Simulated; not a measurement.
Reaction (substitution at a C–Si bond): `C[Si](C)(N)S` + `N=CBr` → `C/N=C\Br` + `C[SiH](N)S`

Gas-phase electronic energies from the program, PBE0-D4/def2-TZVP geometries. CBS: MP2 limit from def2 TZ/QZ plus the TZ coupled-cluster correction, frozen cores. Functionals use def2-TZVPP. For Br outer-core shells are correlated without core-valence functions, which leaves a few kJ/mol of doubt a bond. Scalar relativity is left out up to krypton. One conformer a species, not always the lowest.

| level | ΔE (eV) |
| --- | --- |
| r2SCAN | 0.49 |
| HF/def2-TZVPP | 0.52 |
| MP2/def2-TZVPP | 0.55 |
| CCSD/def2-TZVPP | 0.56 |

**Question.** What does CCSD(T)/CBS give? (Best estimate.)

**Answer.** The calculation gave: +0.54 eV. The listed levels differ from it by -0.05, -0.02, 0.01, 0.02 eV.

Largest T1 diagnostic among the species: 0.012.

The D4 term adds +0.04 eV with B3LYP and +0.03 eV with PBE0; it sums over pairs of atoms, weighted by their polarisabilities, and B3LYP, whose exchange is more repulsive, gets the larger term. From PBE to PBE0 (25 % exact exchange), in def2-TZVPP and without D4, ΔE moves by +0.06 eV.

B3LYP here is the variant with VWN-RPA as its local correlation; programs differ in this.

CCSD(T)/CBS has its own doubt, a few kJ/mol and more with outer-core shells, so smaller differences from it don't rank the levels.

Wall times of runs on species here (5 to 14 atoms): PBE0-D4/def2-TZVPP single point (4 runs), 1.8 to 4.9 s each on 2 to 4 threads; CCSD(T)/def2-TZVPP single point (4 runs), 7 s to 15 min each on 2 to 4 threads, plus one NVIDIA H100 GPU for one of the runs. They ran on various AMD EPYC and Arm Neoverse processors. The hosts and some GPUs were shared, and the program was a development build.
